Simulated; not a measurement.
Results of a calculation; reference values are marked as such.
Q: Md XCII, 10 electrons, occupied as [Ne]. Level of theory: Dirac Kohn-Sham, PBE, spin-unpolarised, spherical densities, finite nucleus; Fermi nuclear charge, rms radius 5.89 fm (estimated from 0.836 A^(1/3) + 0.57 fm) (a radial shooting solver on a logarithmic mesh with Libxc functionals). Some entries of the table are withheld. Estimate them.

| orbital | occ. | eigenvalue (hartree) | <r> (bohr) | <1/r> (bohr^-1) |
|---|---|---|---|---|
| 1s1/2 | 2 | -5735.637 | 0.01180 | 146.5 |
| 2s1/2 | 2 | -1393.495 | 0.04802 | 38.45 |
| 2p1/2 | 2 | -1367.581 | 0.03820 | (1) |
| 2p3/2 | 4 | -1133.969 | 0.04931 | (2) |
| 3s1/2 | 0 | -572.4107 | 0.1180 | 15.05 |
| 3p1/2 | 0 | -563.5997 | (3) | (4) |
| 3p3/2 | 0 | -497.5820 | (5) | (6) |
| 3d3/2 | 0 | (7) | 0.1058 | 11.26 |
| 3d5/2 | 0 | (8) | 0.1106 | 10.61 |

A: 
(1) 2p1/2 <1/r> (bohr^-1): 38.48
(2) 2p3/2 <1/r> (bohr^-1): 25.83
(3) 3p1/2 <r> (bohr): 0.1090
(4) 3p1/2 <1/r> (bohr^-1): 14.99
(5) 3p3/2 <r> (bohr): 0.1254
(6) 3p3/2 <1/r> (bohr^-1): 11.43
(7) 3d3/2 eigenvalue (hartree): -488.1792
(8) 3d5/2 eigenvalue (hartree): -474.3064

Timing: the calculation behind this took 0.07 s of wall time on one thread (processor not recorded).
